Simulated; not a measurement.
Co(NO)(CO)2(CNMe) (C₄H₃CoN₂O₃). The state is a triplet with charge 0. Geometry r2SCAN-D4/def2-SVP; atoms count from 1.

```xyz
13

Co    0.221   -0.962   -1.251
N     0.220    0.183   -2.640
O     0.339    0.147   -3.813
C     1.761   -1.737   -0.733
O     2.745   -2.239   -0.406
C    -1.174   -2.067   -0.983
O    -2.063   -2.778   -0.811
C    -0.041    0.229    0.179
N    -0.207    0.976    1.072
C    -0.409    1.879    2.132
H     0.447    2.567    2.215
H    -0.516    1.333    3.081
H    -1.322    2.469    1.959
```

The charge 0 triplet is spin-contaminated (final ⟨S²⟩ up to 2.12, 2.00 for a pure state). At PBE0-D4/def2-TZVP a broken-symmetry singlet of charge 0 lies 0.86 eV below the triplet, each at its own geometry.

Question: Estimate the Mulliken populations from the PBE0/def2-TZVP orbitals of the program.

Answer: 
| atom | charge (e) | spin (α − β) | d electrons |
| --- | --- | --- | --- |
| Co1 | 0.35 | 1.28 | 7.70 |
| N2 | 0.01 | 0.41 | – |
| O3 | -0.16 | 0.25 | – |
| C4 | -0.07 | 0.01 | – |
| O5 | -0.07 | 0.00 | – |
| C6 | -0.07 | 0.01 | – |
| O7 | -0.07 | 0.00 | – |
| C8 | -0.17 | 0.09 | – |
| N9 | 0.04 | -0.04 | – |
| C10 | -0.27 | 0.00 | – |
| H11 | 0.17 | 0.00 | – |
| H12 | 0.17 | 0.00 | – |
| H13 | 0.17 | 0.00 | – |
Mulliken values depend strongly on the basis.

Question: Where does the spin sit?

Answer: Summed by element: Co 1.28, N 0.37, O 0.25, C 0.10, H 0.00, of 2 unpaired in all. Largest on single atoms: Co1 1.28, N2 0.41, O3 0.25.

Question: And the Mayer bond orders between heavy atoms (over 0.3)?

Answer: Co1–N2 0.94 (1.80 Å); Co1–C4 0.88 (1.80 Å); Co1–C6 0.88 (1.80 Å); Co1–C8 0.72 (1.88 Å); N2–O3 1.83 (1.18 Å); C4–O5 2.27 (1.15 Å); C6–O7 2.27 (1.15 Å); C8–N9 2.33 (1.18 Å); N9–C10 0.93 (1.41 Å).
